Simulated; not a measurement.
# Abstraction of Cl: CH2BrCl + Si2H3Cl2 → CH2Br + Si2H3Cl3

Species: CH2BrCl `ClCBr`, singlet; Si2H3Cl2 `Cl[SiH][SiH2]Cl`, doublet; CH2Br `[CH2]Br`, doublet; Si2H3Cl3 `Cl[SiH2][SiH](Cl)Cl`, singlet. A radical takes Cl: the energy is the difference in strength between the C–Cl bond broken and the Si–Cl bond made.

Shapes, held fixed at every level: PBE0-D4/def2-TZVP. Flexible molecules stand in one conformer, not always the lowest. Programs: an electronic-structure code. The zero-point and thermal change to 298 K, harmonic and unscaled (PBE0-D4/def2-TZVP), is -6.7 kJ/mol.

```csv
level,kind,ΔH(298 K) (kJ/mol),less CCSD(T)/def2-TZVPP,core time (sum over the molecules)
MP2/def2-SVP,perturbation theory,-111.0,+5.8,–
MP2/def2-TZVPP,perturbation theory,-113.6,+3.2,–
SPW92/def2-TZVPP,LDA,-92.0,+24.8,11 s
PBE-D4/def2-TZVPP,GGA,-101.2,+15.6,20 s
B3LYP-D4/def2-TZVPP,global hybrid,-115.8,+1.0,36 s
PBE0-D4/def2-TZVPP,global hybrid,-111.5,+5.3,28 s
wB97X-V/def2-TZVPP,range-separated hybrid,-120.1,-3.3,65 s
CCSD(T)/def2-TZVPP,coupled cluster or CI,-116.8,0.0,6.3 min
```

The highest level, CCSD(T)/def2-TZVPP, gives ΔH(298 K) = -116.8 kJ/mol; the levels span -120.1 to -92.0. The column of differences is taken from that level and isn't an error. No measured value is set beside it here. Open shells run unrestricted. Relativity is left out for Br. Outer-core shells of Br are correlated, in sets that cover them unevenly. Core time is wall time times threads, on shared x86 and Arm servers, and rough.

Time and hardware: 32 timed runs behind this (inputs of 4 to 8 atoms) took 0.45 to 85 s of wall time each (median 2.5 s), on 2 to 4 threads of Arm Neoverse V2 or Intel Xeon Platinum 8581C (where recorded). Of these: PBE-D4/def2-TZVPP single point (4 runs), 0.85 to 1.9 s each; PBE0-D4/def2-TZVP vibrational analysis (4 runs), 15 to 85 s each. Each time covers all that its run computed. Some hosts were shared, so the times are rough. The program was a development build.
